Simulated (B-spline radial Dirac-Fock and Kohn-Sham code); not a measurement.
Elastic scattering of 714 eV positrons by atomic nobelium

Model: relativistic (Dirac) partial waves in the static field of the Dirac-Fock atom, without polarisation or absorption potentials. Program: a radial finite-basis atomic code.

```
θ (°)  dσ/dΩ (a₀²/sr)
    5            91.4
   10            23.6
   15            8.13
   20            3.52
   25            1.93
   30            1.24
   35           0.867
   40           0.630
   45           0.473
   50           0.366
   55           0.291
   60           0.236
   65           0.196
   70           0.165
   75           0.141
   80           0.122
   85           0.106
   90          0.0940
   95          0.0840
  100          0.0757
  105          0.0687
  110          0.0630
  115          0.0581
  120          0.0540
  125          0.0505
  130          0.0476
  135          0.0451
  140          0.0430
  145          0.0412
  150          0.0398
  155          0.0386
  160          0.0377
  165          0.0370
  170          0.0365
  175          0.0362
```

The total elastic cross section is 12.0 a₀², the first transport cross section 1.35 a₀² and the second, weighted with (3/2) sin²θ, 2.39 a₀². The mean deflection is ⟨1 − cos θ⟩ = 0.112, and 3.0 % of the collisions scatter beyond 90°.

Phase shifts modulo π (rad) for κ = −1 to −5: -1.496, -0.278, 0.631, 1.295, -1.367.

Values without a named source are computed, but for edge energies of neutral atoms, which are taken from tables.
